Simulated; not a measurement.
Computed with an electronic-structure code on PBE0-D4/def2-TZVP structures; ΔE is electronic, products minus reactants. CCSD(T)/CBS is the MP2 limit (def2-TZVPP, def2-QZVPP) plus CCSD(T) − MP2 in def2-TZVPP, frozen cores. Functionals use def2-TZVPP. Scalar relativity is left out up to krypton. Each species was taken in one conformer, which may not be the lowest.

Consider the redistribution: `C[S][Zn][CH3]` + `COB(S)OC` → `C[S][Zn][SH]` + `COB(C)OC`.

| level | ΔE (kJ/mol) |
| --- | --- |
| PBE0 | -53.2 |
| HF/def2-TZVPP | -71.9 |
| MP2/def2-QZVPP | -48.7 |
| SCS-MP2/def2-QZVPP | -51.7 |

(1) What does CCSD(T)/CBS give? (Estimate.)

Largest T1 diagnostic among the species: 0.014.

Results:

(1) The program gave: -55.7 kJ/mol. The listed levels differ from it by 2.5, -16.2, 7.0, 4.0 kJ/mol.

From PBE to PBE0 (25 % exact exchange), in def2-TZVPP and without D4, ΔE moves by −5.4 kJ/mol. In def2-TZVPP, CCSD(T) changes the Hartree–Fock value by +22.7 kJ/mol (the triples alone add +3.7 kJ/mol) and MP2 changes it by +27.7 kJ/mol.

CCSD(T)/CBS has its own doubt, a few kJ/mol, so smaller differences from it don't rank the levels.

Wall times of runs on species here: PBE0-D4/def2-TZVP vibrational analysis (2 runs), 87 s to 2.2 min each. They ran on 4 threads of Arm Neoverse V2 (where recorded). Some shared hosts; development build.
